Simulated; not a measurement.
Isolated molecules relaxed with PBE0-D4/def2-TZVP; ΔE leaves out vibrations. CBS: MP2 limit from def2 TZ/QZ plus the TZ coupled-cluster correction, frozen cores. This one scheme is used for every species. DFT in def2-TZVPP. For Se outer-core shells are correlated without core-valence functions, which leaves a few kJ/mol of doubt a bond. Scalar relativity is left out up to krypton. One conformer a species, not always the lowest.

Reaction (formal exchange of groups at the Se–C bond): `N#CC[SeH]` + `NCF` → `NC(F)[SeH]` + acetonitrile

`N#CC[SeH]`:

```xyz
7

N     1.278    2.138   -0.428
C     0.733    1.187   -0.083
C     0.044   -0.010    0.339
Se   -0.743   -0.889   -1.239
H    -0.749    0.250    1.039
H     0.750   -0.691    0.815
H    -1.313   -1.984   -0.443
```

`NCF`:

```xyz
7

N     0.756   -0.461    0.120
C    -0.289    0.467    0.007
F    -1.502   -0.097   -0.425
H     0.570   -1.177    0.808
H     0.996   -0.890   -0.762
H    -0.496    0.923    0.977
H    -0.034    1.235   -0.726
```

`NC(F)[SeH]`:

Cartesian coordinates in Å:
```
N -1.006 0.475 -0.657
C -0.194 -0.219 0.252
F -0.347 -1.572 0.089
Se 1.733 0.206 0.019
H -1.290 1.384 -0.328
H -0.634 0.521 -1.596
H -0.478 0.029 1.274
H 2.217 -0.824 0.947
```

`CC#N`:

Cartesian coordinates in Å:
```
C 0.063 0.016 0.483
C -0.124 -0.032 -0.954
N -0.272 -0.071 -2.092
H -0.246 -0.928 0.933
H 1.113 0.192 0.719
H -0.534 0.823 0.911
```

```json
{"species": "`N#CC[SeH]`", "r2SCAN0 energy (Eh)": "-2534.22856"}
{"species": "`NCF`", "r2SCAN0 energy (Eh)": "-195.06854"}
{"species": "`NC(F)[SeH]`", "r2SCAN0 energy (Eh)": "-2596.59596"}
{"species": "`CC#N`", "r2SCAN0 energy (Eh)": "-132.70566"}
```

Problem. Work out ΔE.

Solution. ΔE = (-2596.59596) + (-132.70566) − (-2534.22856) − (-195.06854) = -0.00452 Eh = -2.8 kcal/mol. CCSD(T)/CBS gives -1.5 kcal/mol.

Largest T1 diagnostic among the species: 0.012.

Leaving LDA and LC-ωPBE aside and taking each functional with its dispersion term where it has one, the values, not all of them listed here, spread over 2.1 kcal/mol, from r2SCAN-D4 to B2PLYP. LDA lies −1.9 kcal/mol from PBE without D4.

Wall-clock times of runs on species here (6 to 8 atoms): LC-wPBE/def2-TZVPP single point (4 runs), 0.6 to 2.5 s each; PBE0-D4/def2-TZVPP single point (4 runs), 0.55 to 2.9 s each; r2SCAN-D4/def2-TZVPP single point (4 runs), 0.85 to 4.6 s each; PBE0-D4/def2-TZVP relaxation (4 runs), 2.1 to 24 s each; CCSD(T)/def2-TZVPP single point (4 runs), 3.1 to 77 s each; PBE0-D4/def2-TZVP vibrational analysis (4 runs), 12 to 93 s each. They ran on 2 to 4 threads of various Arm Neoverse and Intel Xeon processors. The hosts were shared, so the times are rough. The program was a development build.
